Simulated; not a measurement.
Zn4+, 26 electrons, occupied as [Ne] 3p6 3d8 4d2 (not the ground configuration).

Calculated with a radial shooting solver on a logarithmic mesh with Libxc functionals: scalar-relativistic Kohn-Sham, LDA (Slater exchange, Perdew-Wang correlation), spin-unpolarised, spherical densities, finite nucleus; Fermi nuclear charge, rms radius 3.9283 fm.

Energy parts (hartree):
total: -1775.21183
kinetic: 1802.81990
electron-nucleus: -4194.27429
Hartree: 681.21051
exchange-correlation: -64.96795

Orbitals (lengths in bohr, moments of r in powers of bohr):
orbital	occ.	eigenvalue (hartree)	<r^4>
1s	2	-353.4162	0.00002996
2s	2	-46.31350	0.006345
2p	6	-40.72032	0.004681
3p	6	-6.52214	0.4786
3d	8	-3.72781	0.7714
4d	2	-1.17869	61.10

The highest occupied level is 4d at -32.074 eV. Summed over all electrons, <r^2> = 21.23 bohr^2, which gives a Langevin (diamagnetic) susceptibility term of -16.8 x 10^-6 cm^3/mol. The density falls to 0.001 e/bohr^3 at r = 3.86 bohr.

Run on one thread of a shared host, so times are rough (Arm Neoverse N1): 0.09 s of CPU time, 0.09 s wall, 14 iterations on 2189 mesh points.
